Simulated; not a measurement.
Consider the substitution at a C–N bond: `C/N=C(/O)S` + `NB(F)S` → `CSB(N)F` + `N=C(O)S`.

Program: an electronic-structure code. Geometries: PBE0-D4/def2-TZVP. ΔE: electronic, gas phase. CCSD(T)/CBS is the MP2 limit (def2-TZVPP, def2-QZVPP) plus CCSD(T) − MP2 in def2-TZVPP, frozen cores. This one scheme is used for every species. DFT in def2-TZVPP. Each species was taken in one conformer, which may not be the lowest.

```csv
species,r2SCAN energy (Eh)
`C/N=C(/O)S`,-607.33853
`NB(F)S`,-579.55804
`CSB(N)F`,-618.85713
`N=C(O)S`,-568.04413
```

Question: Work out ΔE.

Answer: ΔE = (-618.85713) + (-568.04413) − (-607.33853) − (-579.55804) = -0.00469 Eh = -12.3 kJ/mol. CCSD(T)/CBS gives -12.8 kJ/mol.

Largest T1 diagnostic among the species: 0.014.

In def2-TZVPP, CCSD(T) changes the Hartree–Fock value by +6.4 kJ/mol (the triples alone add +0.9 kJ/mol) and MP2 changes it by +6.5 kJ/mol.

Wall-clock times of runs on species here: PBE0-D4/def2-TZVP vibrational analysis (2 runs), 59 to 88 s each. They ran on 2 to 4 threads of AMD EPYC 7R43 or Intel Xeon 6975P-C. Shared hosts; development build.
